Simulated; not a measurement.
Results of a calculation; reference values are marked as such.
Fractional charge and spin in the 6d shell of roentgenium: the spin-up occupation runs from 4 to 5 and the spin-down occupation from 4 to 5; the fullest corner is Rg, [Rn] 5f14 7s(up 0.5, down 0.5) 6d(up 5, down 5). Code: a radial shooting solver on a logarithmic mesh with Libxc functionals. Model: scalar-relativistic Kohn-Sham, PBE, spin-polarised, spherical densities, finite nucleus; Fermi nuclear charge, rms radius of each element as measured or else 0.836 A^(1/3) + 0.57 fm. Energy (eV) minus the two flat planes that join the four corners (they meet along the diagonal where the two added fractions sum to one electron); zero is where a piecewise linear energy would lie.

down \ up,4,4.5,5
4,0.000,-1.343,0.000
4.5,-1.343,0.141,-1.189
5,0.000,-1.189,0.000

Corners above the fullest one (they belong to Rg+ and the next ion): (up 5, down 4) 11.007 eV, (up 4, down 5) 11.007 eV, (up 4, down 4) 32.727 eV. With half an added electron in each spin the energy lies 0.141 eV from the planes, and with half an added electron in spin up alone -1.343 eV. The planes are only a guide here: the flat-plane condition holds for ground states with one frontier orbital, while this shell is degenerate and averaged over m.

Cost: 6 timed runs behind this needed 0.34 to 2.9 s of wall time each (median 0.35 s), on one thread (processor not recorded).
